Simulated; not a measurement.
The cadmium ion Cd+, configuration [Kr] 4d10 5s1. Calculated with a radial shooting solver on a logarithmic mesh with Libxc functionals: Dirac Kohn-Sham, BLYP, spin-unpolarised, spherical densities, finite nucleus; Fermi nuclear charge, rms radius 4.6087 fm.

Normalised radial functions P(r) = r R(r) (large component), r in bohr:

r,4d5/2,5s1/2
0.001628,0.0000,0.0227
0.002188,0.0000,0.0291
0.002942,0.0000,0.0369
0.003956,0.0001,0.0461
0.005318,0.0002,0.0566
0.00715,0.0004,0.0674
0.009614,0.0008,0.0772
0.01293,0.0019,0.0831
0.01738,0.0043,0.0810
0.02336,0.0095,0.0658
0.03141,0.0204,0.0323
0.04223,0.0420,-0.0201
0.05678,0.0819,-0.0825
0.07634,0.1496,-0.1303
0.1026,0.2497,-0.1262
0.138,0.3704,-0.0423
0.1855,0.4672,0.0992
0.2494,0.4603,0.2018
0.3354,0.2690,0.1467
0.4509,-0.1141,-0.0767
0.6014,-0.5558,-0.2898
0.8085,-0.8798,-0.2744
1.087,-0.9298,0.0294
1.461,-0.7489,0.4238
1.965,-0.4825,0.6675
2.642,-0.2481,0.6559
3.552,-0.0969,0.4516
4.775,-0.0262,0.2125
6.42,-0.0043,0.0624
8.632,-0.0004,0.0101
11.6,0.0000,0.0008

4d5/2: eigenvalue -20.094 eV, 1 radial node at r = 0.417 bohr, <r> = 1.28 bohr, 90 % of the charge inside 2.05 bohr. 5s1/2: eigenvalue -13.162 eV, 4 radial nodes at r = 0.0381, 0.152, 0.413, 1.06 bohr, <r> = 2.65 bohr, 90 % of the charge inside 3.94 bohr.

The calculation behind this needed 0.17 s of wall time on one thread (processor not recorded).
